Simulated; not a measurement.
`BCCBC` + `CC(O)[SeH]` → `B[Se]C(C)O` + `CBCC`  (ligand exchange at a B–C bond)

Isolated molecules relaxed with PBE0-D4/def2-TZVP; ΔE leaves out vibrations. CCSD(T)/CBS adds triple-zeta CCSD(T) − MP2 to the extrapolated MP2 energy (def2 sets, frozen cores). DFT in def2-TZVPP. B3LYP here is the variant with VWN-RPA as its local correlation; programs differ in this. For Se outer-core shells are correlated without core-valence functions, which leaves a few kJ/mol of doubt a bond. Scalar relativity is left out up to krypton. One conformer a species, not always the lowest.

`BCCBC`:

Cartesian coordinates in Å:
```
B -0.348 -0.642 2.375
C -0.241 0.283 1.141
C 0.160 -0.774 0.077
B 0.354 -0.286 -1.399
C 0.144 1.172 -1.891
H -1.369 -1.222 2.616
H 0.624 -0.900 3.029
H 0.539 1.045 1.198
H -1.175 0.760 0.836
H 1.096 -1.286 0.354
H -0.569 -1.599 0.032
H 0.649 -1.133 -2.202
H 0.103 1.931 -1.107
H 0.864 1.468 -2.658
H -0.832 1.181 -2.402
```

`CC(O)[SeH]`:

```xyz
10

C     0.077   -0.906   -0.430
C    -0.336    0.248    0.455
O    -0.878    1.316   -0.282
Se    1.143    0.935    1.534
H     0.489   -1.725    0.160
H    -0.791   -1.287   -0.981
H     0.827   -0.583   -1.155
H    -1.043   -0.097    1.221
H    -1.518    0.952   -0.904
H     2.030    1.145    0.381
```

`B[Se]C(C)O`:

```xyz
12

B     0.716   -1.372    1.918
Se    0.713   -1.369    0.031
C    -0.375    0.271   -0.333
C     0.293    1.111   -1.387
O    -1.648   -0.065   -0.784
H     0.165   -0.498    2.516
H     1.282   -2.266    2.466
H    -0.402    0.782    0.635
H     0.383    0.554   -2.321
H     1.286    1.421   -1.063
H    -0.313    2.000   -1.577
H    -2.099   -0.569   -0.101
```

`CBCC`:

Z-matrix (Å, degrees):
```
C
B 1 1.558
H 1 1.102 2 106.0
H 1 1.094 2 112.7 3 -114.0
H 1 1.092 2 115.8 3 118.6
C 2 1.561 1 125.2 3 -104.1
H 2 1.205 1 117.9 3 73.8
C 6 1.522 2 118.8 1 -1.0
H 6 1.101 2 106.8 1 125.1
H 6 1.102 2 106.1 1 -126.3
H 8 1.093 6 112.0 2 179.8
H 8 1.093 6 111.4 2 59.5
H 8 1.093 6 111.4 2 -59.9
```

(1) Is it downhill or uphill in electronic energy at CCSD(T)/CBS, and by how much? (Best estimate.)

(2) What do these levels give: PBE-D4, r2SCAN-D4, B3LYP-D4, PBE, r2SCAN, MP2/def2-TZVPP, CCSD/def2-TZVPP, HF/def2-QZVPP, MP2/def2-QZVPP, SCS-MP2/def2-QZVPP, HF/CBS(def2), MP2/CBS(def2)? (Estimate.)

Largest T1 diagnostic among the species: 0.013.

Results:

(1) The program gave: Downhill: ΔE = -1.20 eV.

(2) The calculation gave: PBE-D4 -1.27, r2SCAN-D4 -1.25, B3LYP-D4 -1.21, PBE -1.27, r2SCAN -1.25, MP2/def2-TZVPP -1.23, CCSD/def2-TZVPP -1.17, HF/def2-QZVPP -1.08, MP2/def2-QZVPP -1.22, SCS-MP2/def2-QZVPP -1.19, HF/CBS(def2) -1.08, MP2/CBS(def2) -1.23 eV.

In def2-TZVPP, CCSD(T) changes the Hartree–Fock value by −0.11 eV (the triples alone add −0.04 eV) and MP2 changes it by −0.14 eV. From PBE to PBE0 (25 % exact exchange), in def2-TZVPP and without D4, ΔE moves by +0.04 eV.

Wall times of runs on species here (10 to 15 atoms): PBE-D4/def2-TZVPP single point (4 runs), 1.9 to 3.1 s each; PBE0-D4/def2-TZVPP single point (4 runs), 2.2 to 3.7 s each; r2SCAN-D4/def2-TZVPP single point (4 runs), 3.7 to 6 s each; MP2/def2-QZVPP single point (4 runs), 16 to 34 s each; PBE0-D4/def2-TZVP vibrational analysis (2 runs), 2.7 to 3.6 min each; CCSD(T)/def2-TZVPP single point (4 runs), 1.8 to 14 min each. They ran on 2 to 4 threads of Arm Neoverse V1 or Arm Neoverse V2 (where recorded). Some hosts were shared with other jobs. The program was a development build.
